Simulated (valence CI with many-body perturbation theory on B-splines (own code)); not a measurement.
**Md⁸⁸⁺ in brief**

Method: configuration interaction combined with many-body perturbation theory (CI+MBPT): three valence electrons over a frozen Dirac-Fock core [Ne], radial functions for each j: 9 s, 9 p, 8 d, 6 f, 3 g, 1 h, with the one-electron correlation potential Σ1, the two-electron term Σ2, the three-electron term Σ3, Breit, model QED; selected CI, second order for the rest, scaled by the run's own slope (own B-spline code, finite nucleus).

No measured spectrum was set against this ion. As an estimate, large intervals hold to a few tenths of a per cent, small ones and those within an open d or f shell to about a per cent.

Levels are named by their leading jj configuration (3d3/2^4 stands for four electrons in 3d with j = 3/2), which in mixed levels can hold well under half, so a name can repeat and another be missing.

Rates and lifetimes use the calculated energies. Strong lines usually hold to 10 to 20 %, long lifetimes can be off by a factor of two.

Q: What is the ground level?

A: (3s^2 3p1/2) J=1/2, composition 100 % 3s2 3p 2P°, g = 0.625.

Q: What is the ionisation energy?

A: 14785 eV; NIST lists 14800 ± 300 eV (theoretical).

Q: What are the static dipole polarisabilities of the lowest levels?

A: (3s^2 3p1/2) J=1/2 0.000495 bohr³, of which the core gives 1.02e-05.

Q: Among levels below 4221.8 eV, which E1 lines absorb most strongly from the ground level?

A: to (3s^2 3d3/2) J=3/2 at 0.5989 nm, f = 0.909; to (3s 3p1/2 3p3/2) J=1/2 at 0.6134 nm, f = 0.330; to (3s 3p1/2 3p3/2) J=3/2 at 0.6207 nm, f = 0.0779.

Q: Where does the other parity begin?

A: At (3s 3p1/2^2) J=1/2, 285.9 eV.

The calculation behind this took 16 s of wall time on one thread of Arm Neoverse V1. The host was shared, so the time is rough.
